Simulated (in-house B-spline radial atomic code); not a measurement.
Atomic self-consistent-field run: Mt V (Mt4+). Method: scalar-relativistic (X2C) LDA exchange-only, spin-polarised, spherical fractional occupations, Fermi nucleus of rms radius 6.01962 fm. Calculated with an all-electron radial atomic-structure program (B-spline basis).

Command:
```bash
python run_scf.py task.json out
```
Settings (nuclear radius in fm, mass in u):
```
Z                109
configuration    [Rn] 5f14 6d5
hamiltonian      x2c
method           lda,
spin_polarised   True
nucleus          fermi
rms_radius       6.01962
atomic_mass      277.15353
speed_of_light   137.035999084
```

Output (hartree, bohr):
```
 radial grid: 72 intervals, B-splines of order 8, outer radius 40.8511 bohr

 iter        energy (Eh)    residual
    1      -43636.957565    2.88e+00
    2      -43644.211150    3.20e-01
    3      -43645.349937    1.31e-01
    4      -43645.439236    4.86e-02
    5      -43645.447067    1.21e-02
    6      -43645.448497    1.77e-03
    7      -43645.448547    8.31e-04
    8      -43645.448566    1.24e-05
    9      -43645.448566    7.72e-07

 total energy                    -43645.44857
 kinetic                           60493.9209
 electron-nucleus                -119148.3508
 Hartree                           15650.0612
 exchange-correlation               -641.0799

 orbital      occ     eigenvalue          <r>       <r^2>       <1/r>       r_max
 1s up      1.000     -6514.3466   0.00929854 0.000130674      215.01    0.004526
 1s down    1.000     -6514.3470   0.00929854 0.000130674      215.01    0.004526
 2s up      1.000     -1308.3151    0.0421474  0.00218602     53.4083     0.03594
 2s down    1.000     -1308.3086    0.0421474  0.00218601     53.4085     0.03594
 2p up      3.000     -1019.1090    0.0418903  0.00217968     31.5544     0.03185
 2p down    3.000     -1019.1031    0.0418902  0.00217968     31.5545     0.03185
 3s up      1.000      -348.9353     0.112065   0.0145633      18.013      0.1045
 3s down    1.000      -348.9324     0.112065   0.0145633     18.0129      0.1045
 3p up      3.000      -271.2030     0.119863   0.0168183     12.3574      0.1109
 3p down    3.000      -271.2001     0.119862   0.0168182     12.3574      0.1109
 3d up      5.000      -214.7551     0.111854   0.0146214     10.7098     0.09233
 3d down    5.000      -214.7504     0.111854   0.0146214     10.7098     0.09233
 4s up      1.000       -98.9885     0.240889   0.0657609     7.44128      0.2319
 4s down    1.000       -98.9830     0.240889   0.0657606     7.44119      0.2319
 4p up      3.000       -73.6442     0.266128   0.0806394     5.53742      0.2551
 4p down    3.000       -73.6389     0.266124   0.0806365     5.53743      0.2551
 4d up      5.000       -52.4990     0.277198   0.0883846     4.81632      0.2597
 4d down    5.000       -52.4929     0.277191   0.0883792      4.8164      0.2597
 5s up      1.000       -25.9587     0.479136    0.257098     3.34794      0.4638
 5s down    1.000       -25.9468     0.479145    0.257107     3.34792      0.4638
 5p up      3.000       -17.5098     0.547138     0.33637     2.59104      0.5238
 5p down    3.000       -17.4983     0.547104    0.336296     2.59098      0.5238
 4f up      7.000       -33.3798     0.264386   0.0806929     4.43429       0.219
 4f down    7.000       -33.3741     0.264374   0.0806842     4.43444       0.219
 5d up      5.000        -9.9980     0.626352    0.444972     2.15313      0.5822
 5d down    5.000        -9.9847      0.62581    0.444024     2.15441      0.5822
 6s up      1.000        -5.6651      1.00308     1.12131     1.42003      0.9357
 6s down    1.000        -5.6017     0.995686      1.1043     1.43347      0.9324
 6p up      3.000        -3.4866      1.23959     1.71823     1.06429       1.127
 6p down    3.000        -3.3747      1.22423     1.67605     1.08107       1.117
 5f up      7.000        -3.3875      0.77841    0.710025      1.6758      0.6564
 5f down    7.000        -3.3573     0.771751    0.695865     1.68676      0.6556
 6d up      5.000        -1.7114       1.7144     3.31733    0.741194       1.487
```


One-electron X2C: radii and densities carry no picture-change correction, so inner-shell <1/r> comes out high (for 1s by about 2 % at Z = 33, 5 % at 54, 10 % at 75, 30 % at 118) and <r> low.

Run time: the run behind this needed 0.16 s of wall time on one thread (processor not recorded).
